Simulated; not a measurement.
# Nudged elastic band run: CH₅AlBrCl

The input (input.yaml):

```yaml
crystal:
  periodic: [false, false, false]
  atoms:
    - { symbol: Al, position_ang: [0.61735, 0.179894, -0.582227] }
    - { symbol: Br, position_ang: [2.550842, -1.001294, -0.504585] }
    - { symbol: C, position_ang: [-1.097081, -0.675842, -0.300841] }
    - { symbol: Cl, position_ang: [0.743973, 2.18196, -1.249873] }
    - { symbol: H, position_ang: [0.857998, 0.589519, 1.821796] }
    - { symbol: H, position_ang: [0.668354, 1.291034, 1.587731] }
    - { symbol: H, position_ang: [-1.448718, -1.131735, -1.242562] }
    - { symbol: H, position_ang: [-1.03052, -1.481718, 0.447773] }
    - { symbol: H, position_ang: [-1.862197, 0.04798, 0.022788] }
basis:
  gaussian: { orbitals: def2-SVP }
hamiltonian:
  xc: b3lyp
  dispersion: d4
neb:
  order_check: false
  images: 5
  f_tol: 0.05
  max_iterations: 60
  final_atoms:
    - { symbol: Al, position_ang: [-0.08649424, 0.79957749, 0.16437683] }
    - { symbol: Br, position_ang: [2.24521681, -0.91271108, 0.35282654] }
    - { symbol: C, position_ang: [-1.28854318, -0.64286999, -0.36580015] }
    - { symbol: Cl, position_ang: [0.63827565, 2.11563748, -1.35292458] }
    - { symbol: H, position_ang: [3.0328409, 0.10284248, 0.98666922] }
    - { symbol: H, position_ang: [0.11253015, 1.32161281, 1.643586] }
    - { symbol: H, position_ang: [-0.99307459, -1.1061005, -1.32218225] }
    - { symbol: H, position_ang: [-1.35232768, -1.43543899, 0.39899947] }
    - { symbol: H, position_ang: [-2.30842282, -0.24275169, -0.50555107] }
  initial_path:
    images:
      - { positions_ang: [[0.61735, 0.179894, -0.582227], [2.550842, -1.001294, -0.504585], [-1.097081, -0.675842, -0.300841], [0.743973, 2.18196, -1.249873], [0.857998, 0.589519, 1.821796], [0.668354, 1.291034, 1.587731], [-1.448718, -1.131735, -1.242562], [-1.03052, -1.481718, 0.447773], [-1.862197, 0.04798, 0.022788]] }
      - { positions_ang: [[0.47671314, 0.34286798, -0.49319895], [2.55178803, -0.95092538, -0.37146642], [-1.15885764, -0.66090466, -0.3060148], [0.7406711, 2.26032514, -1.21758146], [1.10785424, 0.48620042, 1.62812408], [0.74236068, 1.14920777, 1.57688578], [-1.31102198, -1.25233385, -1.142654], [-1.16030777, -1.32626346, 0.53104568], [-1.9891988, -0.04837597, -0.20513992]] }
      - { positions_ang: [[0.33607628, 0.50584197, -0.4041709], [2.55273406, -0.90055675, -0.23834783], [-1.22063428, -0.64596731, -0.31118861], [0.73736919, 2.33869028, -1.18528991], [1.35771047, 0.38288185, 1.43445217], [0.81636737, 1.00738153, 1.56604057], [-1.17332596, -1.3729327, -1.04274601], [-1.29009554, -1.17080893, 0.61431835], [-2.1162006, -0.14473194, -0.43306783]] }
      - { positions_ang: [[0.19543943, 0.66881595, -0.31514285], [2.55368009, -0.85018813, -0.10522925], [-1.28241092, -0.63102997, -0.31636241], [0.73406729, 2.41705542, -1.15299837], [1.60756671, 0.27956327, 1.24078025], [0.89037405, 0.8655553, 1.55519535], [-1.03562994, -1.49353154, -0.94283801], [-1.4198833, -1.01535439, 0.69759103], [-2.2432024, -0.24108791, -0.66099575]] }
      - { positions_ang: [[0.10146154, 0.71240313, -0.15530295], [2.450859, -0.87102911, 0.04745601], [-1.28445501, -0.63497664, -0.33284166], [0.70213674, 2.31658277, -1.21964044], [2.0826581, 0.22065634, 1.15607657], [0.63109275, 1.01757447, 1.5846589], [-1.02144482, -1.36438786, -1.06928609], [-1.39736476, -1.15538259, 0.59806051], [-2.26494254, -0.2416425, -0.60918086]] }
      - { positions_ang: [[0.00748365, 0.75599031, 0.00453694], [2.3480379, -0.8918701, 0.20014127], [-1.2864991, -0.63892332, -0.3493209], [0.67020619, 2.21611013, -1.28628251], [2.5577495, 0.16174941, 1.0713729], [0.37181145, 1.16959364, 1.61412245], [-1.00725971, -1.23524418, -1.19573417], [-1.37484622, -1.29541079, 0.49852999], [-2.28668268, -0.2421971, -0.55736596]] }
      - { positions_ang: [[-0.08649424, 0.79957749, 0.16437683], [2.24521681, -0.91271108, 0.35282654], [-1.28854318, -0.64286999, -0.36580015], [0.63827565, 2.11563748, -1.35292458], [3.0328409, 0.10284248, 0.98666922], [0.11253015, 1.32161281, 1.643586], [-0.99307459, -1.1061005, -1.32218225], [-1.35232768, -1.43543899, 0.39899947], [-2.30842282, -0.24275169, -0.50555107]] }
```

Launched with:

```bash
$ dft run input.yaml --threads 2 --pin off --max-ram 3072MiB --backend cpu --events-out ev --progress --plain --runs-dir out
```

Output, in part (warnings, iteration lines, the closing report on the highest movable image, with atoms numbered from 0):

```
NEB end point (image 0): max|allowed force component| = 6.866e-3 eV/Å (the criterion of neb.relax_end_points is 1.000e-2)
NEB end point (image 6): max|allowed force component| = 2.939e-2 eV/Å (the criterion of neb.relax_end_points is 1.000e-2)
NEB iter   1: max|band force component| = 2.903e0 eV/Å  barrier→ = 1.9631 eV  barrier← = 0.7249 eV  Δτ_max = 0.2000 Å  (182 SCF iters)
NEB iter   2: max|band force component| = 7.157e-1 eV/Å  barrier→ = 1.4106 eV  barrier← = 0.1725 eV  Δτ_max = 0.1784 Å  (138 SCF iters)
NEB iter   3: max|band force component| = 3.023e-1 eV/Å  barrier→ = 1.3464 eV  barrier← = 0.1082 eV  CI = image 4  Δτ_max = 0.2000 Å  (130 SCF iters)
NEB iter   4: max|band force component| = 4.905e-1 eV/Å  barrier→ = 1.3978 eV  barrier← = 0.1596 eV  CI = image 4  Δτ_max = 0.1011 Å  (133 SCF iters)
NEB iter   5: max|band force component| = 3.168e-1 eV/Å  barrier→ = 1.3938 eV  barrier← = 0.1556 eV  CI = image 4  Δτ_max = 0.0961 Å  (121 SCF iters)
NEB iter   6: max|band force component| = 3.916e-1 eV/Å  barrier→ = 1.3870 eV  barrier← = 0.1488 eV  CI = image 4  Δτ_max = 0.0479 Å  (130 SCF iters)
NEB iter   7: max|band force component| = 6.994e-2 eV/Å  barrier→ = 1.3861 eV  barrier← = 0.1479 eV  CI = image 4  Δτ_max = 0.0170 Å  (121 SCF iters)
NEB iter   8: max|band force component| = 3.785e-2 eV/Å  barrier→ = 1.3855 eV  barrier← = 0.1474 eV  CI = image 4  Δτ_max = 0.0000 Å  (247 SCF iters)
Total energy: -90273.35907043 eV, -3317.4847563577 hartree
Atom 0 at     0.181337     0.689622    -0.028370 Å, force    -0.018557    -0.012173    -0.039454 eV/Å
Atom 1 at     2.458462    -0.811241     0.181253 Å, force     0.020978    -0.020973    -0.024046 eV/Å
Atom 2 at    -1.225387    -0.619674    -0.301703 Å, force     0.030256    -0.004067     0.018315 eV/Å
Atom 3 at     0.602677     2.248799    -1.395642 Å, force    -0.002645    -0.003592     0.002558 eV/Å
Atom 4 at     1.764565     0.154985     1.162674 Å, force    -0.012178     0.016878     0.031292 eV/Å
Atom 5 at     0.741097     1.003538     1.475930 Å, force     0.002347     0.018244     0.025117 eV/Å
Atom 6 at    -1.025064    -1.202512    -1.215772 Å, force    -0.009658    -0.001532    -0.014543 eV/Å
Atom 7 at    -1.287069    -1.324140     0.543458 Å, force    -0.008756    -0.009267    -0.004277 eV/Å
Atom 8 at    -2.210617    -0.139580    -0.421828 Å, force    -0.001787     0.016483     0.005039 eV/Å
Dipole moment:    -0.122520    -0.263010     0.242050 e Å
```

The run converged. A vibrational analysis at the climbing image gives one clearly imaginary mode, 370i cm⁻¹: a first-order saddle point. The orbitals stay closed-shell, which can raise the energy where a bond breaks towards radicals; this wasn't checked here.

Final band (atoms are numbered from 1 in the order of the input):

| image | path coordinate (Å) | energy (kJ/mol) | H5–H6 (Å) | Al1–H6 (Å) | Br2–H5 (Å) |
| --- | --- | --- | --- | --- | --- |
| 0 | 0.00 | 0.0 | 0.76 | 2.44 | 3.29 |
| 1 | 0.57 | 0.8 | 0.76 | 2.42 | 3.04 |
| 2 | 1.14 | 11.7 | 0.77 | 2.20 | 2.55 |
| 3 | 1.71 | 68.5 | 0.86 | 1.86 | 2.02 |
| 4 | 2.28 | 133.7 | 1.37 | 1.64 | 1.54 |
| 5 | 3.19 | 122.7 | 2.43 | 1.59 | 1.43 |
| 6 | 4.10 | 119.5 | 3.23 | 1.58 | 1.43 |

Time of the run: 2.4 min on 2 threads of Arm Neoverse V1, on a shared host, peak memory 0.27 GiB.
